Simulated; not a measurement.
Reaction (ligand exchange at a Ge–O bond): `FC(F)(F)[O][GeH3]` + `O[SiH](F)F` → `F[SiH](F)[O][GeH3]` + `OC(F)(F)F`

Gas-phase electronic energies from the program, PBE0-D4/def2-TZVP geometries. CCSD(T)/CBS adds triple-zeta CCSD(T) − MP2 to the extrapolated MP2 energy (def2 sets, frozen cores). DFT in def2-TZVPP. For Ge outer-core shells are correlated without core-valence functions, which leaves a few kJ/mol of doubt a bond. Scalar relativity is left out up to krypton. One conformer a species, not always the lowest.

```csv
level,ΔE (kcal/mol),difference from CCSD(T)/CBS
LDA (SPW92),-0.6,1.1
BLYP-D4,-1.0,0.7
B97M-V,-1.6,0.1
PBE0-D4,-1.8,-0.1
r2SCANh-D4,-1.5,0.2
r2SCAN0-D4,-1.8,-0.1
ωB97X-V,-1.3,0.4
ωB97M-V,-1.2,0.5
r2SCAN0,-1.8,-0.1
RPA@PBE/def2-TZVPP,-1.7,0.0
HF/def2-SVP,-4.4,-2.7
CCSD/def2-SVP,-3.4,-1.7
MP2/def2-TZVPP,-1.6,0.1
MP2/def2-QZVPP,-1.6,0.1
MP2/CBS(def2),-1.4,0.3
CCSD/CBS(def2),-1.9,-0.2
CCSD(T)/CBS,-1.7,0
```

Largest T1 diagnostic among the species: 0.012.

From BLYP to BHLYP (50 % exact exchange), in def2-TZVPP and without D4, ΔE moves by −1.1 kcal/mol. Leaving LDA and LC-ωPBE aside and taking each functional with its dispersion term where it has one, the values, not all of them listed here, spread over 1.4 kcal/mol, from BHLYP-D4 to BLYP-D4. At CCSD(T), def2-SVP lies −1.5 kcal/mol from the extrapolated value and def2-TZVPP −0.2 kcal/mol.

CCSD(T)/CBS has its own doubt, a few kJ/mol and more with outer-core shells, so smaller differences from it don't rank the levels.

Wall-clock times of runs on species here (6 to 9 atoms): BLYP-D4/def2-TZVPP single point (4 runs), 1.5 s to 2.4 min each; r2SCANh-D4/def2-TZVPP single point (4 runs), 2.8 to 9 s each; wB97M-V/def2-TZVPP single point (4 runs), 5.5 to 20 s each; CCSD(T)/def2-TZVPP single point (4 runs), 24 s to 6.7 min each. They ran on 2 to 4 threads of Arm Neoverse N1 or Arm Neoverse V1 (where recorded). Some hosts were shared, and the program was a development build.
